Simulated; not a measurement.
The numbers below are computed, except where a source is named.
All-electron atom: Ar IV in [Ne] 3s2 3p3 (the NIST ground configuration).

Level of theory: scalar-relativistic Kohn-Sham, SCAN, spin-polarised, spherical densities, finite nucleus; open shells are filled with parallel spins first; meta-GGA in the generalised Kohn-Sham scheme; Fermi nuclear charge, rms radius 3.4274 fm (a radial shooting solver on a logarithmic mesh with Libxc functionals).

Energy parts (Ry):
| part | energy |
|---|---|
| total | -1052.78816 |
| kinetic | 1058.56433 |
| electron-nucleus | -2461.43592 |
| Hartree | 409.71434 |
| exchange-correlation | -59.63090 |

Orbitals (lengths in bohr, moments of r in powers of bohr):
| orbital | occ. | eigenvalue (Ry) | <r^2> | <r> | <1/r> |
|---|---|---|---|---|---|
| 1s up | 1 | -234.1651 | 0.009898 | 0.08576 | 17.69 |
| 1s down | 1 | -234.0843 | 0.009892 | 0.08573 | 17.69 |
| 2s up | 1 | -25.78883 | 0.2013 | 0.4118 | 3.578 |
| 2s down | 1 | -25.74301 | 0.2009 | 0.4117 | 3.573 |
| 2p up | 3 | -20.72688 | 0.1746 | 0.3749 | 3.466 |
| 2p down | 3 | -20.63763 | 0.1744 | 0.3750 | 3.462 |
| 3s up | 1 | -5.07304 | 1.895 | 1.288 | 1.073 |
| 3s down | 1 | -4.60720 | 1.948 | 1.304 | 1.062 |
| 3p up | 3 | -3.85273 | 2.217 | 1.385 | 0.9747 |

The highest occupied level is 3p up at -52.419 eV. Spin moment in Bohr magnetons: 3. The electron density at the nucleus is 4354 e/bohr^3 (large components only). The spin density at the nucleus is 0.2475 e/bohr^3 (1s -0.8667, 2s 0.6920, 3s 0.4222). Summed over all electrons, <r^2> = 11.96 bohr^2, which gives a Langevin (diamagnetic) susceptibility term of -9.48 x 10^-6 cm^3/mol. The density falls to 0.001 e/bohr^3 at r = 2.95 bohr. For comparison, the ionisation energy in NIST's Atomic Spectra Database is 59.6 eV (semi-empirical). In exact Kohn-Sham theory the highest level is minus the ionisation energy, but local and semilocal functionals leave it too shallow, through self-interaction and a potential that decays too fast; potentials with the right tail come closer.

Empty levels of this run are not shown, since the potential may be unsettled where no density lies.

Cost: the calculation behind this needed 0.21 s (wall time) on one thread (processor not recorded).
